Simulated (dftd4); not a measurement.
C3H8O2, charge -1, doublet, at the geometry of the source list (a state made from the parent by changing its charge; the spin is typed, not shown lowest); D4 for b3lyp (dftd4).

The dftd4 input:
```
$ dftd4 mol.xyz --func b3lyp --charge -1 --json dftd4.json --noedisp

# file mol.xyz
13

C      1.49740000     0.21070000     0.26420000
C      0.09340000     0.38200000    -0.30340000
O     -0.62200000     1.41610000     0.34790000
C     -0.71930000    -0.91880000    -0.22110000
O     -2.00020000    -0.74760000    -0.76880000
H      2.03680000     1.15230000     0.20750000
H      1.44840000    -0.10470000     1.30570000
H      2.04010000    -0.54110000    -0.30040000
H      0.14120000     0.70250000    -1.34960000
H     -0.59560000     1.25210000     1.29830000
H     -0.23270000    -1.71600000    -0.78560000
H     -0.79530000    -1.23070000     0.83530000
H     -2.29210000     0.14330000    -0.52990000
```

What the program printed (banner, timings and long lists left out):

```
                    ____  _____ _____     ____  _  _
      -------------|  _ \|  ___|_   _|---|  _ \| || |------------
     |             | | | | |_    | | ___ | | | | || |_           |
     |             | |_| |  _|   | ||___|| |_| |__   _|          |
     |             |____/|_|     |_|     |____/   |_|            |
     |             ===================================           |
     |            E. Caldeweyher, S. Ehlert & S. Grimme          |
     |          Mulliken Center for Theoretical Chemistry        |
     |                    University of Bonn                     |
      -----------------------------------------------------------

Rational (Becke-Johnson) damping: b3lyp-D4-ATM
---------------------
  s6         1.0000
  s8         2.0293
  s9         1.0000
  a1         0.4087
  a2         4.5381
 alp        16.0000
--------------------

Dispersion energy:      -1.4765480584644E-02 Eh

[Info] JSON dump of results written to 'dftd4.json'
```
